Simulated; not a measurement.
Q: These are the eigenvalues of the occupied orbitals of an atom or ion with whole-number occupations (hartree). Calculated with a radial shooting solver on a logarithmic mesh with Libxc functionals: scalar-relativistic Kohn-Sham, PBE, spin-polarised, spherical densities, finite nucleus; Fermi nuclear charge, rms radius of each element as measured or else 0.836 A^(1/3) + 0.57 fm.

| orbital | eigenvalue |
|---|---|
| 1s up | -5402.729 |
| 1s down | -5402.325 |
| 2s up | -1268.123 |
| 2s down | -1267.845 |
| 2p up | -1079.718 |
| 2p down | -1079.325 |
| 3s up | -504.1655 |
| 3s down | -503.0232 |
| 3p up | -450.3725 |
| 3p down | -449.2450 |

Which element is it, and in what charge state? The configuration may be excited. Open shells, if any, are filled with parallel spins first.

A: Z = 99, einsteinium, charge +83: Es83+ in [Ne] 3s2 3p4. The list shows which subshells hold electrons but not how many an open one holds; the 1s level, -5402.7 hartree, gives Z - s = 103.9 by -(Z - s)^2/2, which with screening and relativity narrows Z to a few neighbours, and the depths of the outer levels then fix element, charge and occupations together.

Timing: the run behind this took 0.12 s of wall time on one thread (processor not recorded).
